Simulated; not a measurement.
Isolated molecules relaxed with PBE0-D4/def2-TZVP; ΔE leaves out vibrations. CCSD(T)/CBS adds triple-zeta CCSD(T) − MP2 to the extrapolated MP2 energy (def2 sets, frozen cores). Functionals use def2-TZVPP. Each species was taken in one conformer, which may not be the lowest.

Consider the redistribution: `COBCCl` + `O[SiH](O)S` → `OBCCl` + `CO[SiH](O)S`.

```csv
level,ΔE (kcal/mol)
r2SCAN-D4,-2.4
SCS-MP2/def2-TZVPP,-1.4
```

(1) What does CCSD(T)/CBS give? (An estimate is asked.)

Largest T1 diagnostic among the species: 0.012.

## Answers

(1) The calculation gave: -1.8 kcal/mol. The listed levels differ from it by -0.6, 0.4 kcal/mol.

The D4 term adds −0.8 kcal/mol with B3LYP and −0.5 kcal/mol with PBE0; it sums over pairs of atoms, weighted by their polarisabilities, and B3LYP, whose exchange is more repulsive, gets the larger term. In def2-TZVPP, CCSD(T) changes the Hartree–Fock value by −0.8 kcal/mol (the triples alone add −0.1 kcal/mol) and MP2 changes it by −1.0 kcal/mol.

B3LYP here is the variant with VWN-RPA as its local correlation; programs differ in this.

CCSD(T)/CBS has its own doubt, a few kJ/mol and more with outer-core shells, so smaller differences from it don't rank the levels.

Wall times of runs on species here (8 to 11 atoms): PBE0-D4/def2-TZVPP single point (4 runs), 2.6 to 3.6 s each; CCSD(T)/def2-TZVPP single point (4 runs), 59 s to 3.3 min each. They ran on 2 to 4 threads of Arm Neoverse V1 or Arm Neoverse V2. The hosts were shared, so the times are rough. The program was a development build.
